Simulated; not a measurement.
Nudged elastic band run: C2H8AlN

input.yaml

```yaml
crystal:
  periodic: [false, false, false]
  atoms:
    - { symbol: C, position_ang: [-1.385882, 1.709733, -0.201728] }
    - { symbol: Al, position_ang: [-0.725741, -0.075729, -0.039696] }
    - { symbol: C, position_ang: [1.171365, -0.405605, 0.109127] }
    - { symbol: "N", position_ang: [1.687084, -1.854265, 0.231081] }
    - { symbol: H, position_ang: [-1.974664, 1.839955, -1.118319] }
    - { symbol: H, position_ang: [-2.056822, 1.966924, 0.627564] }
    - { symbol: H, position_ang: [-0.595254, 2.467655, -0.219144] }
    - { symbol: H, position_ang: [-1.669768, -1.246245, -0.024501] }
    - { symbol: H, position_ang: [1.707284, 0.025152, -0.756912] }
    - { symbol: H, position_ang: [1.587924, 0.129077, 0.982945] }
    - { symbol: H, position_ang: [1.221853, -2.354134, -0.588255] }
    - { symbol: H, position_ang: [1.109622, -2.257718, 1.031937] }
basis:
  gaussian: { orbitals: STO-3G }
hamiltonian:
  xc: r2scan
neb:
  order_check: false
  images: 7
  f_tol: 0.2
  max_iterations: 60
  initial_path: idpp
  final_atoms:
    - { symbol: C, position_ang: [-1.22857942, 1.36874296, -0.45512837] }
    - { symbol: Al, position_ang: [-0.66655291, -0.19219997, 0.50187101] }
    - { symbol: C, position_ang: [1.18425659, -0.39275916, 0.86991624] }
    - { symbol: "N", position_ang: [0.73318614, -1.11539633, -0.46031914] }
    - { symbol: H, position_ang: [-1.99589464, 1.14561542, -1.20671774] }
    - { symbol: H, position_ang: [-1.6642274, 2.12499855, 0.20936939] }
    - { symbol: H, position_ang: [-0.4039022, 1.86152044, -0.98410817] }
    - { symbol: H, position_ang: [-1.61962839, -1.17039629, 1.11991373] }
    - { symbol: H, position_ang: [1.95601524, 0.34779896, 0.61877392] }
    - { symbol: H, position_ang: [1.60785042, -1.14562208, 1.54875319] }
    - { symbol: H, position_ang: [0.92957282, -2.14536075, -0.43184123] }
    - { symbol: H, position_ang: [1.24490475, -0.74214176, -1.29638383] }
```

Command:

```bash
$ dft run input.yaml --threads 1 --pin off --max-ram 2048MiB --backend cpu --events-out ev --progress --plain --runs-dir out
```

Output, in part (warnings, iteration lines, the closing report on the highest movable image, with atoms numbered from 0):

```
NEB end point (image 0): max|allowed force component| = 1.054e-2 eV/Å (the criterion of neb.relax_end_points is 4.000e-2)
NEB end point (image 8): max|allowed force component| = 1.118e-2 eV/Å (the criterion of neb.relax_end_points is 4.000e-2)
NEB iter   1: max|band force component| = 2.473e0 eV/Å  barrier→ = 0.7270 eV  barrier← = 1.5432 eV  Δτ_max = 0.2000 Å  (188 SCF iters)
NEB iter   2: max|band force component| = 7.702e-1 eV/Å  barrier→ = 0.1356 eV  barrier← = 0.9519 eV  Δτ_max = 0.1203 Å  (160 SCF iters)
NEB iter   3: max|band force component| = 3.692e-1 eV/Å  barrier→ = 0.0778 eV  barrier← = 0.8941 eV  CI = image 2  Δτ_max = 0.2000 Å  (162 SCF iters)
NEB iter   4: max|band force component| = 1.936e-1 eV/Å  barrier→ = 0.0980 eV  barrier← = 0.9143 eV  CI = image 2  Δτ_max = 0.0000 Å  (313 SCF iters)
Total energy: -10163.58461129 eV, -373.5048453399 hartree
Atom 0 at    -1.343322     1.653157    -0.589848 Å, force     0.029589     0.027341     0.072267 eV/Å
Atom 1 at    -0.738670    -0.023355     0.098773 Å, force    -0.022591    -0.012212    -0.034267 eV/Å
Atom 2 at     1.121667    -0.371262     0.457666 Å, force    -0.110955     0.114110     0.104475 eV/Å
Atom 3 at     1.626120    -1.759056     0.004961 Å, force     0.200676     0.069848    -0.122357 eV/Å
Atom 4 at    -1.912434     1.533077    -1.519632 Å, force     0.000100    -0.024426    -0.002675 eV/Å
Atom 5 at    -2.018620     2.153887     0.115827 Å, force    -0.002578    -0.000274    -0.012743 eV/Å
Atom 6 at    -0.529107     2.355120    -0.800687 Å, force    -0.004003    -0.005640    -0.000985 eV/Å
Atom 7 at    -1.699265    -1.158679     0.320058 Å, force    -0.013015     0.004311    -0.015688 eV/Å
Atom 8 at     1.771164     0.379085    -0.029413 Å, force     0.034606    -0.032303    -0.034100 eV/Å
Atom 9 at     1.337060    -0.272422     1.536555 Å, force     0.019802     0.030357    -0.024014 eV/Å
Atom 10 at     0.791109    -2.221817    -0.460945 Å, force    -0.077310    -0.101551    -0.018317 eV/Å
Atom 11 at     1.671298    -2.322935     0.900783 Å, force    -0.054322    -0.069562     0.088406 eV/Å
Dipole moment:    -0.337183     0.037985     0.217625 e Å
```

The run converged. The threshold of 0.2 eV/Å is loose, so the images may lie well off the minimum-energy path. The order of the point at the top wasn't checked. Limits of this set-up: minimal basis.

Final band (atoms are numbered from 1 in the order of the input):

```csv
image,path coordinate (Å),energy (kJ/mol),Al2–N4 (Å),dihedral H10–C3–N4–H11 (°)
0,0.00,0.0,3.01,177
1,0.89,1.5,2.99,166
2,1.78,9.5,2.93,126
3,2.52,2.1,2.89,89
4,3.26,-7.4,2.76,57
5,4.01,-12.2,2.38,40
6,4.76,-49.7,2.04,28
7,5.51,-72.3,1.95,14
8,6.25,-78.8,1.93,0
```

Time of the run: 120 s on 1 thread of Intel(R) Xeon(R) Processor @ 2.70GHz (shared host), peak memory 0.13 GiB.
